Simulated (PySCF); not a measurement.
Input for PySCF:
```python
from pyscf import gto, scf, dft
import numpy

mol = gto.Mole()
mol.atom = '''
    C    -0.02205061   -0.68473402    0.84115130
    C    -0.00826608    0.63490979    0.88350398
    C     0.00201276   -0.84177276   -0.65304234
    C     0.01874293    0.70825289   -0.63453241
    H    -0.01290424    1.39550575    1.63691836
    H    -0.88690102   -1.29361008   -1.08611356
    H     0.89519009   -1.31321238   -1.05535354
    H     0.92842902    1.14581919   -1.04347686
    H    -0.86644785    1.16556213   -1.07445758
'''
mol.basis = 'def2-tzvpd'
mol.spin = 1
mol.verbose = 4
mol.build()
print('smallest overlap eigenvalue', numpy.linalg.eigvalsh(mol.intor('int1e_ovlp'))[0])

mf = dft.UKS(mol)
mf.xc = 'camb3lyp'
mf = mf.density_fit(auxbasis='def2-universal-jkfit')
mf.kernel()
```

What does this run give for the <S^2>, Mulliken (on the basis functions themselves) charges in atom order, nuclear repulsion energy, number of basis functions?


| Property | Result |
|---|---|
| <S^2> | 0.759 |
| Mulliken (on the basis functions themselves) charges in atom order | C1 -0.17, C2 -0.35, C3 -0.36, C4 -0.32, H5 0.29, H6 0.23, H7 0.23, H8 0.23, H9 0.23 |
| nuclear repulsion energy | 106.5764 Eh |
| number of basis functions | 193 |

These values belong to the state on which the SCF converged, which isn't shown to be the lowest.
